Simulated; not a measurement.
Calculated with an electronic-structure code (gas phase, PBE0-D4/def2-TZVP geometries, no zero-point term in ΔE). CBS: MP2 limit from def2 TZ/QZ plus the TZ coupled-cluster correction, frozen cores. This one scheme is used for every species. Functionals use def2-TZVPP. Triplets are unrestricted, without spin–orbit coupling. For As outer-core shells are correlated without core-valence functions, which leaves a few kJ/mol of doubt a bond. Scalar relativity is left out up to krypton. Each species was taken in one conformer, which may not be the lowest.

`[SiH3]CC[AsH2]` → `[SiH3]C[AsH2]` + `[CH2]` (triplet)  (formal loss of a carbene)

`[SiH3]CC[AsH2]`:

Cartesian coordinates in Å:
```
Si 1.881 -0.123 0.707
C 0.119 -0.485 0.156
C -0.594 0.744 -0.388
As -2.459 0.483 -1.000
H 1.881 0.912 1.777
H 2.541 -1.350 1.231
H 2.679 0.395 -0.439
H -0.433 -0.900 1.006
H 0.146 -1.276 -0.600
H -0.060 1.164 -1.246
H -0.640 1.540 0.362
H -2.893 -0.318 0.223
H -2.167 -0.788 -1.790
```

`[SiH3]C[AsH2]`:

Z-matrix (Å, degrees):
```
Si
C 1 1.867
H 1 1.487 2 109.7
H 1 1.491 2 111.7 3 120.3
H 1 1.487 2 109.7 3 -119.5
As 2 1.981 1 114.3 3 59.8
H 2 1.093 1 111.0 3 -60.9
H 2 1.093 1 111.0 3 -179.5
H 6 1.526 2 95.8 1 -45.9
H 6 1.526 2 95.8 1 46.2
```

`[CH2]` (triplet):

```xyz
3

C     0.253    0.093   -0.058
H    -0.522    0.736   -0.444
H     0.269   -0.829    0.502
```

```json
{"level": "PBE", "ΔE (kcal/mol)": "101.0"}
{"level": "PBE0", "ΔE (kcal/mol)": "99.0"}
{"level": "CCSD/def2-TZVPP", "ΔE (kcal/mol)": "95.7"}
{"level": "MP2/CBS(def2)", "ΔE (kcal/mol)": "104.1"}
```

Task: What does CCSD(T)/CBS give? (An estimate is asked.)

Result: the program gave: +101.0 kcal/mol. The listed levels differ from it by 0.0, -2.0, -5.3, 3.1 kcal/mol.

Largest T1 diagnostic among the species: 0.011.

In def2-TZVPP, CCSD(T) changes the Hartree–Fock value by +33.0 kcal/mol (the triples alone add +2.7 kcal/mol) and MP2 changes it by +36.1 kcal/mol. The D4 term adds +2.3 kcal/mol with B3LYP and +1.3 kcal/mol with PBE0; it sums over pairs of atoms, weighted by their polarisabilities, and B3LYP, whose exchange is more repulsive, gets the larger term.

B3LYP here is the variant with VWN-RPA as its local correlation; programs differ in this.

CCSD(T)/CBS has its own doubt, a few kJ/mol and more with outer-core shells, so smaller differences from it don't rank the levels.

Wall times of runs on species here (3 to 13 atoms): PBE0-D4/def2-TZVPP single point (3 runs), 0.5 to 5.5 s each on 2 to 4 threads; PBE0-D4/def2-TZVP relaxation (3 runs), 2.4 to 37 s each on 2 to 4 threads; PBE0-D4/def2-TZVP vibrational analysis (2 runs), 1.9 s to 3.5 min each on 2 threads; CCSD(T)/def2-TZVPP single point (3 runs), 1 s to 5.3 min each on 2 to 4 threads. They ran on AMD EPYC 7R13 or Arm Neoverse V1. The hosts were shared, so the times are rough. The program was a development build.
